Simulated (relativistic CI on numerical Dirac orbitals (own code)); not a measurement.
Method of calculation: Dirac-Coulomb-Breit CI, orbitals from a KLI potential per configuration, model QED (radiative potential, 1s self-energy scaled to tabulated hydrogen-like ionisation energies), unscaled Slater integrals (own radial code, finite nucleus).

CI space (outside the closed core [Ar] 3d10): 4s2.4p6, 4s2.4p5.4d, 4s2.4p5.4f, 4s.4p6.4d, 4s.4p6.4f, 4s2.4p5.5s, 4p6.4d.4f, 4s2.4p5.5p, 4s2.4p5.5d, 4s.4p6.5s, 4s2.4p5.5f, 4s2.4p5.5g, 4s.4p6.5p, 4p6.4f.5s, 4s.4p6.5d, 4s2.4p5.6s, 4s.4p6.5f, 4s2.4p5.6p, 4s.4p6.5g, 4s2.4p5.6d, 4s2.4p5.6f, 4p6.4d2, 4p5.4d3, 4p5.4d2.4f, 4p5.4d2.5s, 4p5.4d2.5p, 4p6.4f2, 4p5.4d.4f2, 4p5.4f3, 4p5.4f2.5s, 4p5.4f2.5p, 4p6.4d.5s, 4p5.4d.4f.5s, 4p5.4d.5s2, 4p5.4d.5s.5p. Double excitations out of closed p, d and f shells are left out; levels of such configurations are missing from the list, as are those of other unlisted configurations, and high levels can miss mixing partners. These lack a partner that the ground configuration has and come out too high: 4s2.4p5.5d, 4s2.4p5.5f, 4s2.4p5.5g, 4s2.4p5.6s, 4s2.4p5.6p.

At this charge energies of transitions that change n are usually good to better than 1 %, and those within a shell (Δn = 0) to a few per cent.

Outline of the computed level scheme of Rf LXIX. Lowest level of each configuration: 4s2.4p6 1S_0 at 0.00 eV; 4s2.4p5.4d 3P°_0 at 260.02 eV; 4s2.4p5.4f 3D_1 at 694.53 eV; 4s.4p6.4d 3D_1 at 1085.11 eV; 4s.4p6.4f 3F°_2 at 1517.11 eV; 4s2.4p5.5s 3P°_2 at 1655.25 eV; 4s2.4p5.5p 3P_1 at 1750.81 eV; 4s2.4p5.5d 3P°_0 at 2157.42 eV.

Some strong electric-dipole decays among the lowest 45 levels: 4s2.4p5.5s 1P°_1 → 4s2.4p6 1S_0 (3.5e+13 s⁻¹); 4s2.4p5.4d 3D°_1 → 4s2.4p6 1S_0 (2.4e+13 s⁻¹); 4s2.4p5.5p 3D_2 → 4s2.4p5.4d 3F°_3 (1.9e+13 s⁻¹); 4s.4p6.4d 3D_2 → 4s2.4p5.4d 3F°_3 (1.6e+13 s⁻¹); 4s.4p6.4f 3F°_3 → 4s2.4p5.4f 3G_4 (1.5e+13 s⁻¹); 4s.4p6.4f 3F°_4 → 4s2.4p5.4f 3G_5 (1.4e+13 s⁻¹); 4s.4p6.4d 3D_3 → 4s2.4p5.4d 3F°_4 (1.4e+13 s⁻¹); 4s2.4p5.5p 3D_3 → 4s2.4p5.4d 3F°_4 (1.2e+13 s⁻¹).

LS names give the leading component of a level, which can be under half, so a name can repeat, a term be missing and a line seem to break the LS rules.

Timing: the calculation behind this took 3.2 s (wall time) on one thread of AMD EPYC 9R14 (Zen 4). The host was shared with other jobs, which can slow a run.
